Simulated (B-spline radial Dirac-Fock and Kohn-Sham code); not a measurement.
# L3 electron-impact ionisation of neutral atoms, Gd to Po

The computed values come from an atomic code on a B-spline grid: the relativistic binary-encounter-Bethe (RBEB) model with Dirac-Fock orbital kinetic energies; direct ionisation only. It is a semi-empirical estimate, with tabulated edges as binding energies. Cross sections in barn.

```tsv
Z	element	2 keV	5 keV	10 keV	20 keV	30 keV	200 keV
64	Gd	–	–	261	738	851	587
65	Tb	–	–	213	671	787	558
66	Dy	–	–	171	610	728	530
67	Ho	–	–	135	554	673	504
68	Er	–	–	103	503	622	480
69	Tm	–	–	76.5	456	576	457
70	Yb	–	–	53.6	414	533	435
71	Lu	–	–	34.4	375	493	415
72	Hf	–	–	17.7	338	455	395
73	Ta	–	–	4.26	305	420	377
74	W	–	–	–	274	388	359
75	Re	–	–	–	247	358	343
76	Os	–	–	–	222	330	327
77	Ir	–	–	–	198	305	312
78	Pt	–	–	–	177	281	298
79	Au	–	–	–	158	259	285
80	Hg	–	–	–	140	238	272
81	Tl	–	–	–	124	219	260
82	Pb	–	–	–	109	202	248
83	Bi	–	–	–	95.7	185	237
84	Po	–	–	–	83.4	170	227
```
